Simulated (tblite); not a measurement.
CH8Br2Si4.
Numbering: `[SiH3:1][Si@:2]1([Br:3])[SiH2:4][C@@H:5]([Br:6])[SiH2:7]1` (hydrogens: H8, H9, H10 on Si1; H11, H12 on Si4; H13 on C5; H14, H15 on Si7)

Computed with GFN2-xTB (tblite), gas phase: L-BFGS steps from a force-field or distance-geometry start until the largest atomic force falls under 0.01 eV/Å.

Step 39: E = -579.2681 eV
```
atom  x, y, z in Å  |  force x, y, z in eV/Å
Si1     2.3938    1.0402    0.8474   -0.012   0.005  -0.001
Si2     0.9290   -0.5512   -0.0131   -0.052  -0.028  -0.035
Br3     2.2350   -2.3936   -0.4257   -0.026  -0.062  -0.025
Si4    -0.5651    0.0053   -1.7776    0.041  -0.005  -0.030
C5     -1.8002    0.1646   -0.2982   -0.072   0.026  -0.020
Br6    -3.7167   -0.0333   -0.7474   -0.018  -0.068  -0.031
Si7    -1.1321   -1.0233    1.0720    0.036  -0.025   0.054
H8      1.5896    2.2297    1.1109   -0.044   0.075   0.022
H9      3.4313    1.3863   -0.1184    0.074   0.000   0.015
H10     2.9899    0.5907    2.1012    0.072   0.005   0.015
H11    -0.4367    1.2706   -2.5067   -0.009  -0.021   0.010
H12    -1.0202   -1.0212   -2.7165   -0.003   0.028   0.042
H13    -1.7459    1.1895    0.0791    0.014   0.027   0.025
H14    -1.7488   -2.3457    0.9575    0.006   0.052  -0.018
H15    -1.4074   -0.5007    2.4137   -0.006  -0.011  -0.021
```

Step 40: E = -579.2699 eV
```
atom  x, y, z in Å  |  force x, y, z in eV/Å
Si1     2.3986    1.0432    0.8493    0.019   0.017   0.010
Si2     0.9269   -0.5414   -0.0089   -0.064  -0.027  -0.055
Br3     2.2316   -2.3858   -0.4237   -0.033  -0.050  -0.022
Si4    -0.5689    0.0109   -1.7762    0.073  -0.014  -0.052
C5     -1.8060    0.1612   -0.3004   -0.144   0.028  -0.029
Br6    -3.7227   -0.0565   -0.7577    0.020  -0.068  -0.020
Si7    -1.1330   -1.0180    1.0734    0.022  -0.046   0.078
H8      1.6150    2.2462    1.1220   -0.025   0.038   0.012
H9      3.4408    1.3698   -0.1196    0.056   0.011   0.019
H10     3.0006    0.5767    2.0951    0.057   0.017   0.014
H11    -0.4460    1.2748   -2.5091   -0.009  -0.019   0.019
H12    -1.0126   -1.0178   -2.7184   -0.006   0.025   0.048
H13    -1.7675    1.1871    0.0745    0.025   0.039   0.031
H14    -1.7432   -2.3441    0.9634    0.009   0.053  -0.025
H15    -1.4181   -0.4981    2.4145    0.001  -0.005  -0.029
```

Problem. Estimate the geometry and energy of step 41. (The exact step hangs on the optimiser's Hessian estimate; all steps are aligned on step 40, rigid shifts and turns removed.)

Solution. E = -579.2719 eV, largest force 0.167 eV/Å
```
atom  x, y, z in Å  |  force x, y, z in eV/Å
Si1     2.4015    1.0475    0.8513    0.053   0.021   0.019
Si2     0.9254   -0.5345   -0.0062   -0.056  -0.017  -0.066
Br3     2.2258   -2.3837   -0.4241   -0.042  -0.030  -0.015
Si4    -0.5711    0.0159   -1.7751    0.081  -0.016  -0.046
C5     -1.8114    0.1599   -0.3019   -0.164   0.017  -0.028
Br6    -3.7259   -0.0801   -0.7678    0.049  -0.060  -0.008
Si7    -1.1319   -1.0134    1.0756   -0.005  -0.041   0.069
H8      1.6345    2.2622    1.1319    0.002  -0.011  -0.002
H9      3.4509    1.3559   -0.1179    0.027   0.023   0.023
H10     3.0123    0.5665    2.0887    0.031   0.032   0.010
H11    -0.4541    1.2770   -2.5129   -0.005  -0.007   0.025
H12    -1.0073   -1.0132   -2.7191   -0.011   0.009   0.044
H13    -1.7857    1.1866    0.0715    0.023   0.037   0.028
H14    -1.7393   -2.3401    0.9683    0.008   0.033  -0.033
H15    -1.4282   -0.4982    2.4157    0.009   0.010  -0.022
```

The energy changes by -0.0020 eV. The first-order estimate −F·Δx gives -0.0028 eV and the mean of the old and new forces, exact on a quadratic surface, -0.0020 eV. The step makes an angle of 79° with the force vector and moves no atom by more than 0.027 Å.

The cost below is that of the whole relaxation. Hardware: Arm Neoverse V2, one thread, shared host with 96 logical CPUs at a one-minute load of 53. Cost: 1.1 s.
